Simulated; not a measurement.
**Energy profile**

The step: C₂H₇BO₂S ([CH3][O][B]([SH])[O][CH3]) + H₂ → C₂H₇BO₂ ([CH3][O][BH][O][CH3]) + H₂S; bonds formed: B1–H8, S2–H7; bonds broken: B1–S2, H7–H8 (atoms numbered as in the saddle structure below).

B1  (0.259, -0.322, -0.217)
S2  (1.866, -1.592, 0.353)
O3  (-0.057, -0.767, -1.479)
C4  (-0.944, 0.022, -2.241)
O5  (-0.703, -0.123, 0.748)
C6  (-0.410, 0.524, 1.953)
H7  (1.699, -0.021, -0.002)
H8  (1.046, 0.791, -0.271)
H9  (1.806, -1.288, 1.660)
H10  (-1.109, -0.487, -3.191)
H11  (-0.521, 1.014, -2.442)
H12  (-1.904, 0.145, -1.731)
H13  (0.063, -0.160, 2.668)
H14  (0.255, 1.385, 1.801)
H15  (-1.345, 0.879, 2.391)
(Å)

Electronic energies by CCSD(T) at an estimated basis limit (MP2 extrapolated from triple and quadruple zeta, plus CCSD(T) − MP2 in triple zeta), on PBE0-D4/def2-TZVP structures; C₂H₉BO₂S, closed shell; no counterpoise correction. Program: an electronic-structure code. Basis: def2-TZVPP and def2-QZVPP. Cores are frozen in the correlated methods. Extrapolation: Hartree–Fock as exp(−7.88 √X), correlation as X^−2.97.

(1) Give the profile in kJ/mol, counted from the separated reactants. (Judge from chemistry; the value comes from the calculation.)

T1 diagnostic: at most 0.013.

## Answers

(1) The calculation gives:
```
                                                                                                                                              point  kJ/mol
separated: C₂H₇BO₂S (linked as [CH3][O][B]([SH])[O][CH3]; B1, S2, O3, C4, O5, C6, H9, H10, H11, H12, H13, H14, H15; singlet) + H₂ (H7, H8; singlet)     0.0
                                                                                                                                    start structure    -3.4
                                                                                                                                             saddle   202.8
                                                                                                                                      end structure    25.4
     separated: C₂H₇BO₂ (linked as [CH3][O][BH][O][CH3]; B1, O3, C4, O5, C6, H8, H10, H11, H12, H13, H14, H15; singlet) + H₂S (S2, H7, H9; singlet)    39.3
```

For scale, one of the runs: CCSD(T)/def2-TZVPP, 323 basis functions, launched by `dft run in.yaml --threads 2 --pin off --events-out ev --progress --plain --max-ram 20480MiB --backend cuda --devices 0, --max-vram 18GiB`. Time: 16 s of wall clock on 2 CPU threads of an AMD EPYC 7R13 and a share of one NVIDIA H100; the host was shared. Peak host memory: 0.86 GiB.
